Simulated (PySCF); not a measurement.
These compounds are isomers of formula C8H7F.

A. SMILES C=Cc1cccc(F)c1
B. SMILES C#C/C(F)=C/C=C\C=C
C. `InChI=1S/C8H7F/c1-3-4-5-6-7-8(2)9/h2-3H2,1H3`
D. `F[C@@]12C=C[C@H]3C=C[C@@H]1[C@H]32`
E. `C=C1C=C/C1=C/C=C/F`

Spectrum 1. 13C{1H} NMR (computed): δ 151.1 (C), 139.4 (CH), 139.3 (CH), 128.7 (CH2), 128.2 (CH), 123.0 (CH), 94.1 (CH), 82.0 (C).

Spectrum 2. 13C{1H} NMR (computed): δ 137.8 (CH), 135.5 (CH), 130.0 (CH), 122.7 (CH), 107.6 (C), 57.4 (CH), 56.3 (CH), 50.6 (CH).

Spectrum 3. 13C{1H} NMR (computed): δ 157.5 (C), 110.8 (CH2), 97.8 (C), 87.9 (C), 71.7 (C), 70.5 (C), 16.5 (CH2), 16.0 (CH3).

Spectrum 4. 13C{1H} NMR (computed): δ 163.6 (CH), 155.9 (CH), 155.5 (C), 153.9 (CH), 149.4 (C), 117.4 (CH), 114.0 (CH), 103.8 (CH2).

Spectrum 5. 13C{1H} NMR (computed): δ 173.6 (C), 144.3 (C), 143.9 (CH), 135.9 (CH), 131.1 (CH), 121.1 (CH), 120.3 (CH2), 114.7 (CH).

How the numbers were obtained: geometry: GFN2-xTB, NMR shieldings at PBE0/pcSseg-1/GIAO, in PySCF (no relativistic terms, no solvent, fast rotation and ring inversion assumed for equivalent nuclei, one computed conformer).

δ = σ(ref) − σ, references computed at the same level: TMS for 13C (σref 186.93). Splittings of carbon signals by F and P are missing where no couplings were computed. Shifts are as computed. Against solution values, carbons near 30 ppm lie about +3 ppm off and those near 130 ppm about +5 ppm. Of 1211 compounds with measured shifts, 218 miss one by over three times the rms of a fit or turn the order of signals round; such compounds aren't used in these exercises.

Task: Match each spectrum to its structure.

Result: 1–B, 2–D, 3–C, 4–E, 5–A.

- Spectrum 1 (B): 8 13C signals; δC 151.1 is a fully substituted alkene carbon; δC 139.4 is an alkene CH.
- Spectrum 2 (D): 8 13C signals; δC 137.8 is an alkene CH; δC 135.5 is an alkene CH.
- Spectrum 3 (C): 8 13C signals; δC 157.5 is a fully substituted alkene carbon; δC 110.8 is a terminal =CH2 carbon.
- Spectrum 4 (E): 8 13C signals; δC 163.6 is an alkene CH; δC 155.9 is an alkene CH.
- Spectrum 5 (A): 8 13C signals; δC 173.6 is an aromatic carbon bearing fluorine; δC 143.9 is an alkene CH.

Run times: 5 timed runs behind this (PBE0/pcSseg-1 NMR shielding; inputs of 16 atoms) took 26 to 92 s of wall time each (median 30 s), on one thread of Arm Neoverse V1 or Arm Neoverse V2 (where recorded). Some hosts were shared with other jobs.
